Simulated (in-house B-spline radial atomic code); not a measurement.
# Binding energies in Fr LXXXIII (Fr82+)

NIST's tabulated ground configuration is [He] 2s2 2p1; each binding energy is the energy of the ion with one electron taken from that subshell, relaxed, less that of the parent. Method: Dirac-Hartree-Fock, average of configuration, Fermi nucleus of rms radius 5.6951 fm. Calculated with an all-electron radial atomic-structure program (B-spline basis). Energies include first-order Breit, QED and recoil terms.

```json
{"subshell": "1s", "X-ray name": "K", "binding energy (eV)": "112015", "-ε (eV)": "112551.8", "relaxation (eV)": "10.1"}
{"subshell": "2s", "X-ray name": "L1", "binding energy (eV)": "27863.3", "-ε (eV)": "27937.5", "relaxation (eV)": "0.8"}
{"subshell": "2p", "X-ray name": "L2,3", "binding energy (eV)": "25507.6", "-ε (eV)": "25547.3", "relaxation (eV)": "0.8"}
```

Relaxation = -ε minus the binding energy without Breit, QED and recoil terms.

(1) What does it cost to remove two 2s electrons?

(2) What does it cost to remove both a 1s and a 2p electron?

(3) What does it cost to remove two 1s electrons?

Results:

(1) 56148 eV, which is 421.4 eV more than the two single binding energies together.

(2) 138150 eV, which is 629.9 eV more than the two single binding energies together.

(3) 226050 eV, which is 2019 eV more than the two single binding energies together.

Timing: 7 timed runs behind this needed 0.11 to 0.4 s of wall time each (median 0.27 s), on one thread (processor not recorded).
